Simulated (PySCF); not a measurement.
Cost against size for one kind of job: PBE0-D3(BJ)/def2-SVP geometry optimisation, gas phase (PySCF 2.14.0); work: geometry optimisation from a GFN2-xTB start shaken at random. Hardware: an Arm Neoverse V1 with one thread, no GPU, on a shared host. Times come from a shared host and carry two figures at best. Peak memory is the resident size of the whole Python process, interpreter and libraries included.

```csv
species (SMILES),atoms,electrons,basis functions,SCF cycles,gradient evaluations,wall time,peak memory
COCBF,11,40,100,91,15,44 s,0.40 GiB
CCB(Cl)Cl,10,56,103,54,9,31 s,0.41 GiB
Brc1cnoc1,8,70,112,34,5,24 s,0.45 GiB
C=[C]([GeH3])CC,15,66,138,63,10,?,?
C[C@@H]1C[CH2][GeH2]1,15,66,138,87,14,?,?
CB(C)CB(F)F,15,54,138,66,11,78 s,0.55 GiB
O=C(C1=C[SiH2]C=C[SiH2]1)C(F)(F)F,19,106,211,81,11,6.2 min,1.1 GiB
```

Task: Estimate the withheld figures.

Result: `C=[C]([GeH3])CC`: 82 s, 0.55 GiB; `C[C@@H]1C[CH2][GeH2]1`: 1.9 min, 0.61 GiB.

Task: With all rows, how does the wall time grow with the number of basis functions N?

Result: A straight line through log(time) against log(N) has slope 3.4 between N = 100 and 211, and the rows scatter about it by a factor of about 1.4 (standard error of the fit). This is a fit to these rows, whose iteration counts differ, not the method's formal scaling.

Task: Which species took longest, and how many times the shortest run?

Result: `O=C(C1=C[SiH2]C=C[SiH2]1)C(F)(F)F`, at 6.2 min: about 16 times the shortest (24 s).
